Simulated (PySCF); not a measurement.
Size series: photoresist piece

All values: TDA PBE0/6-31G*, gas phase, PySCF SCF with an in-house response code, fitting set def2-universal-JFIT up to Ne and JKFIT beyond, grid level 1 (kernel 0), vertical, one conformer each, geometries GFN2-xTB; core orbitals frozen in the response, virtual orbitals above 1.5 Eh left out. The lowest 6 singlets were sought, and the brightest is taken among them. The runs took 0.5 to 20 CPU minutes each on shared server CPUs.

Some members have dark charge-transfer states, which this functional places too low. The basis has no diffuse functions, so the polarisability comes out too low.

```json
{"repeat units": "1", "system": "CC[C@H](C)c1c(F)c(F)c(F)c(F)c1F", "formula": "C10H9F5", "HOMO-LUMO gap / eV": "6.72", "S1 / eV": "5.43", "polarisability / bohr³": "99", "HOMO / eV": "-7.17", "LUMO / eV": "-0.45"}
{"repeat units": "3", "system": "CC[C@H](C[C@@H](C[C@H](C)c1c(F)c(F)c(F)c(F)c1F)c1c(F)c(F)c(F)c(F)c1F)c1c(F)c(F)c(F)c(F)c1F", "formula": "C26H15F15", "HOMO-LUMO gap / eV": "6.54", "S1 / eV": "5.40", "polarisability / bohr³": "256", "HOMO / eV": "-7.28", "LUMO / eV": "-0.73"}
{"repeat units": "4", "system": "CC[C@@H](C[C@H](C[C@@H](C[C@@H](C)c1c(F)c(F)c(F)c(F)c1F)c1c(F)c(F)c(F)c(F)c1F)c1c(F)c(F)c(F)c(F)c1F)c1c(F)c(F)c(F)c(F)c1F", "formula": "C34H18F20", "HOMO-LUMO gap / eV": "6.43", "S1 / eV": "5.37", "polarisability / bohr³": "329", "HOMO / eV": "-7.25", "LUMO / eV": "-0.82"}
```

Hardware for the timed run behind this: 4 threads of Arm Neoverse N1. The host was shared with other jobs.
